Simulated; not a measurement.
Program: an electronic-structure code. Geometries: PBE0-D4/def2-TZVP. ΔE: electronic, gas phase. CBS: MP2 limit from def2 TZ/QZ plus the TZ coupled-cluster correction, frozen cores. This one scheme is used for every species. Functionals use def2-TZVPP. B3LYP here is the variant with VWN-RPA as its local correlation; programs differ in this. Each species was taken in one conformer, which may not be the lowest.

`C#CC[SiH2]C` + `CCS` → `CCS[SiH2]C` + `C#CC`  (ligand exchange at the Si–C bond)

```tsv
level	ΔE (kcal/mol)	difference from CCSD(T)/CBS
PBE-D4	-14.7	-0.2
r2SCAN-D4	-14.8	-0.3
PBE0-D4	-14.8	-0.3
B3LYP-D4	-14.5	0.0
ωB97X-V	-14.1	0.4
ωB97M-V	-14.0	0.5
B2PLYP	-14.1	0.4
PBE	-14.4	0.1
r2SCAN	-14.7	-0.2
PBE0	-14.5	0.0
B3LYP	-13.9	0.6
HF/def2-TZVPP	-14.2	0.3
MP2/def2-TZVPP	-14.4	0.1
SCS-MP2/def2-TZVPP	-14.0	0.5
CCSD/def2-TZVPP	-13.6	0.9
CCSD(T)/def2-TZVPP	-13.8	0.7
HF/def2-QZVPP	-14.1	0.4
MP2/def2-QZVPP	-14.8	-0.3
SCS-MP2/def2-QZVPP	-14.4	0.1
HF/CBS(def2)	-14.0	0.5
MP2/CBS(def2)	-15.1	-0.6
CCSD/CBS(def2)	-14.3	0.2
CCSD(T)/CBS	-14.5	0
```

Largest T1 diagnostic among the species: 0.011.

CCSD(T)/CBS has its own doubt, a few kJ/mol and more with outer-core shells, so smaller differences from it don't rank the levels.

Wall times of runs on species here: PBE0-D4/def2-TZVP vibrational analysis (2 runs), 21 to 50 s each. They ran on 4 threads of Arm Neoverse V1 or Intel Xeon Platinum 8259CL. Shared hosts; development build.
